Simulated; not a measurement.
Problem. The mean radii <r> (bohr) of the occupied orbitals of an atom or ion are listed with their occupations. All-electron calculation, scalar-relativistic Kohn-Sham, exchange-only LDA, spin-unpolarised, spherical densities, point nucleus. Program: a radial shooting solver on a logarithmic mesh with Libxc functionals.

| orbital | occ. | <r> |
|---|---|---|
| 1s | 2 | 0.01217 |
| 2s | 2 | 0.05107 |
| 2p | 6 | 0.04874 |
| 3s | 2 | 0.1321 |
| 3p | 6 | 0.1382 |
| 3d | 10 | 0.1262 |
| 4s | 2 | 0.2839 |
| 4p | 6 | 0.3095 |
| 4d | 10 | 0.3199 |
| 4f | 14 | 0.3101 |
| 5s | 2 | 0.5767 |
| 5p | 6 | 0.6544 |
| 5d | 10 | 0.7564 |
| 6s | 2 | 1.252 |
| 6p | 5 | 1.544 |
| 5f | 10 | 1.073 |

Name the element and its charge.

Solution. Z = 99, einsteinium, charge +4: Es4+ in [Hg] 5f10 6p5. The 1s radius gives Z: for a bare nucleus <r> = (2 gamma + 1)/(2Z) with gamma = sqrt(1 - (Z/c)^2), 0.01203 bohr for Z = 99, and screening makes it slightly larger (0.01217 here). The occupations add up to 95, and the charge is Z minus that.

Run time: the calculation behind this took 0.19 s on one thread of Arm Neoverse V2. The host was shared, so the time is rough.
